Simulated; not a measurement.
Spin states of InH, started from a rough parent molecule geometry. Each multiplicity (1, 3) was relaxed separately from this start (or a copy with other small noise):

```xyz
2

In     0.5369     0.1836    -0.7836
H     -0.5369    -0.1836     0.7836
```

Charge 0. Energies are electronic, without zero-point terms. Runs at multiplicity 5 are not shown (unconverged, doubtful or too high), so this orders the listed states alone. The multiplicity alone is fixed; the spatial state is the one that the search reached.

Task: What spin state does PBE0/def2-TZVP with def2 ECPs (unrestricted) prefer here?

Result: Singlet < triplet. The singlet lies lowest; the triplet follows 45.8 kcal/mol above it.

| state | ΔE (kcal/mol) | <S²> | point group | bonding | Hessian |
|---|---|---|---|---|---|
| singlet | 0.0 | 0.00 | C∞v | same bonds | minimum |
| triplet | 45.8 | 2.01 | C∞v | same bonds | minimum |

- singlet: Bonds (Å): In1–H2 1.850.
- triplet: Bond lengths (Å): In1–H2 1.774.

Spin–orbit coupling is left out, which matters for heavy atoms.
